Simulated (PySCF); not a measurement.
Screening by computed properties: pick the candidate that meets the target.

All species are isolated and taken at one optimised geometry, non-relativistic unless stated. Electronic properties by PySCF.

The conformers computed, where there is a choice (atom-mapped SMILES and torsion angles):
- `[CH:1]#[C:2][CH2:3][CH2:4][CH3:5]`: C2–C3–C4–C5 180°
- `[O:1]=[C:2]1[CH2:3][CH:4]=[C:5]1[CH2:6][Cl:7]`: C4–C5–C6–Cl7 0°
- `[CH3:1][NH:2][C:3](=[O:4])[C@@H:5]([CH3:6])[CH:7]=[O:8]`: C1–N2–C3–O4 -5°, N2–C3–C5–C6 176°, C3–C5–C7–O8 68°
- `[O:1]=[CH:2][C:3]1=[CH:4][SiH2:5][C@H:6]1[CH2:7][CH2:8][Cl:9]`: O1–C2–C3–C4 -176°, Si5–C6–C7–C8 -71°, C6–C7–C8–Cl9 -62°

Question: Wanted: HOMO–LUMO gap between 6 eV and 8 eV (PBE0/pcSseg-1) and smallest rotational constant above 1.1 GHz (GFN2-xTB), at GFN2-xTB geometries. Which candidate meets both?
A. `O=CC1=C[SiH2][C@H]1CCCl`
B. `C#CCCC`
C. `O=C1CC=C1CCl`
D. `N(C([C@@H](C)C=O)=O)C`

Answer: D. Computed values:
```csv
species,HOMO–LUMO gap,smallest rotational constant
O=CC1=C[SiH2][C@H]1CCCl,5.28 eV,0.566 GHz
O=C1CC=C1CCl,5.90 eV,1.008 GHz
N(C([C@@H](C)C=O)=O)C,6.16 eV,1.150 GHz
C#CCCC,8.89 eV,2.156 GHz
```

Timing: 4 timed runs behind this (PBE0/pcSseg-1 NMR shielding; inputs of 12 to 18 atoms) took 6.9 to 87 s of wall time each, on one thread of Arm Neoverse N1 (where recorded). Some hosts were shared with other jobs, which can slow a run.
